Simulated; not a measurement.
Reaction (formal exchange of groups at the In–Si bond): `[SiH3][InH2]` + `C1C[SiH2]1` → `[InH2][CH]1C[SiH2]1` + SiH₄

Calculated with an electronic-structure code (gas phase, PBE0-D4/def2-TZVP geometries, no zero-point term in ΔE). CCSD(T)/CBS adds triple-zeta CCSD(T) − MP2 to the extrapolated MP2 energy (def2 sets, frozen cores). This one scheme is used for every species. Functionals use def2-TZVPP. B3LYP here is the variant with VWN-RPA as its local correlation; programs differ in this. def2 core potentials past Kr. For In outer-core shells are correlated without core-valence functions, which leaves a few kJ/mol of doubt a bond.

Question: Is it downhill or uphill in electronic energy at CCSD(T)/CBS, and by how much? (Best estimate.)

Answer: Computed: Uphill: ΔE = +21.5 kJ/mol.

Question: What do these levels give: r2SCAN-D4, B3LYP-D4, PBE, MP2/def2-TZVPP, CCSD(T)/def2-TZVPP, MP2/CBS(def2)? (Best estimate.)

Answer: The calculation gave: r2SCAN-D4 32.8, B3LYP-D4 32.3, PBE 40.5, MP2/def2-TZVPP 12.7, CCSD(T)/def2-TZVPP 22.1, MP2/CBS(def2) 12.1 kJ/mol.

Largest T1 diagnostic among the species: 0.014.

The D4 term adds −5.9 kJ/mol with B3LYP and −3.2 kJ/mol with PBE0; it sums over pairs of atoms, weighted by their polarisabilities, and B3LYP, whose exchange is more repulsive, gets the larger term. In def2-TZVPP, CCSD(T) changes the Hartree–Fock value by −15.4 kJ/mol (the triples alone add −3.8 kJ/mol) and MP2 changes it by −24.7 kJ/mol.

Wall times of runs on species here (5 to 11 atoms): PBE0-D4/def2-TZVPP single point (4 runs), 0.45 to 6 s each on 2 to 4 threads; PBE0-D4/def2-TZVP vibrational analysis (3 runs), 9 s to 1.8 min each on 2 threads. They ran on Arm Neoverse N1 or Intel Xeon Platinum 8175M (where recorded). Some hosts were shared with other jobs. The program was a development build.
